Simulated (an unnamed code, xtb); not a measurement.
# C2HFSn: which of two structures lies lower

We compare a, a singlet given by its coordinates, with b, `FC=[C]=[Sn]`, a singlet. Both are isolated molecules in the gas phase, relaxed with PBE-D3(BJ)/def2-SVP.

a (Å):

```xyz
5

C    -0.1690    0.3672    0.5128
C     0.5778    0.3926   -0.6089
F     1.4716   -0.4723   -1.1028
Sn   -0.6002    2.2003   -0.5912
H    -0.2992   -0.3260    1.3611
```

Close contacts (Å): C1–C2 1.35, C1–Sn4 2.18, C2–F3 1.34, C2–Sn4 2.16, C1–H5 1.10.

b (Å):

```yaml
atoms:
  - { symbol: C, position_ang: [-0.5121, 0.0564, -0.5282] }
  - { symbol: C, position_ang: [0.1941, -0.8311, 0.1732] }
  - { symbol: F, position_ang: [-0.1524, -2.1308, 0.3286] }
  - { symbol: Sn, position_ang: [-1.5345, 1.4087, -1.5631] }
  - { symbol: H, position_ang: [1.1425, -0.6302, 0.7142] }
```

Energies in hartree; the thermal terms are from PBE-D3(BJ)/def2-SVP harmonic frequencies (ideal gas, rigid rotor, one conformer each, 298.15 K, 1 atm) and include the zero-point energy:

```
                                a           b
E, CCSD(T)/def2-TZVPP  −389.991166  −389.976137
    zero-point energy     0.020665     0.020875
         H(298 K) − E     0.025908     0.026604
         G(298 K) − E    −0.008221    −0.008949
```

Q: Work out ΔE, ΔE₀, ΔH and ΔG for a → b in kJ/mol (1 Eh = 2625.50 kJ/mol) and the equilibrium ratio [b]/[a].

A: 1. ΔE = −389.976137 − (−389.991166) = +0.015029 Eh = +39.46 kJ/mol.
2. ΔE₀ = ΔE + ΔZPE = +0.015029 + (+0.000210) Eh = +40.01 kJ/mol.
3. ΔH = ΔE + (+0.000696) Eh = +41.29 kJ/mol.
4. ΔG = ΔE + (−0.000728) Eh = +37.55 kJ/mol, so ΔS = (ΔH − ΔG)/T = +12.5 J/(mol K).
5. kT = 0.9442 mEh, so K = [b]/[a] = exp(−ΔG/kT) = exp(−15.15) ≈ 2.6 × 10^−7.

Structure a is favoured at this temperature. An error of 4 kJ/mol in ΔG would change K by a factor of 5. Mirror images and further conformers aren't counted.

Other levels gave ΔE = +18.8 (GFN2-xTB); +155.3 (HF/STO-3G, GFN2-xTB geometries); +43.9 (r2SCAN-D4/def2-SVP, GFN2-xTB geometries); +43.5 (PBE-D3(BJ)/def2-SVP); +49.8 (HF/def2-TZVPP); +47.2 (MP2/def2-TZVPP) kJ/mol. The correlated steps freeze 7 core orbitals; the filled d shell of Sn is correlated, in a basis made for valence electrons. Atoms past krypton carry core potentials in the def2 sets, without spin–orbit terms. Programs: unnamed code, xtb 6.7.1.

Wall times with 5 atoms in the input: unnamed code (10 runs), 1.7 s to 3.4 min each. They ran on one thread of AMD EPYC (Zen 3). Each time covers all that its run computed. The hosts were shared with other jobs. The unnamed code was a development build.
